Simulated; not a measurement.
Basis sets compared for Ta(NEt)F3 (C2H5F3NTa). Charge 0, multiplicity 1. Geometry PBE-D4/def2-SVP. The program on 4 threads of Arm Neoverse V1 on a shared host; times are rough, and most runs start from earlier orbitals.

Cartesian coordinates in Å:
```
Ta 0.075 2.154 0.512
N 0.429 0.448 0.185
C 0.647 -0.938 -0.093
C -0.638 -1.663 -0.506
H 1.412 -1.036 -0.899
H 1.086 -1.429 0.806
H -0.434 -2.733 -0.714
H -1.398 -1.605 0.298
H -1.070 -1.208 -1.420
F 1.725 2.962 0.996
F -1.190 2.179 1.929
F -0.643 2.871 -1.094
```

In the def2 sets Ta takes a core potential; there is no spin–orbit coupling.

Binding counts from free atoms (Ta quartet, N quartet, C triplet, H doublet, F doublet) in the same basis, without a counterpoise term.

```csv
level,functions,energy (Eh),HOMO (eV),LUMO (eV),binding per atom (eV),wall time
PBE-D4/def2-SVP,141,-490.0375,-6.35,-1.79,4.77,1.9 s
PBE-D4/def2-TZVP,256,-490.5652,-6.43,-1.90,4.71,2.9 s
r2SCAN-D4/def2-TZVP,256,-490.8079,-6.69,-1.75,4.58,6.5 s
PBE0-D4/def2-SVP,141,-489.9874,-7.76,-1.01,4.58,2.5 s
PBE0-D4/def2-TZVP (with forces),256,-490.5149,-7.77,-1.04,4.54,7 s
```

Task: Estimate the rows for PBE-D4/def2-TZVPD, r2SCAN-D4/def2-TZVPD, PBE0-D4/def2-TZVPD.

Result: 
```csv
level,functions,energy (Eh),HOMO (eV),LUMO (eV),binding per atom (eV),wall time
PBE-D4/def2-TZVPD,319,-490.5693,-6.46,-1.94,4.71,4.9 s
r2SCAN-D4/def2-TZVPD,319,-490.8118,-6.70,-1.76,4.58,9.5 s
PBE0-D4/def2-TZVPD,319,-490.5188,-7.78,-1.07,4.55,7.5 s
```
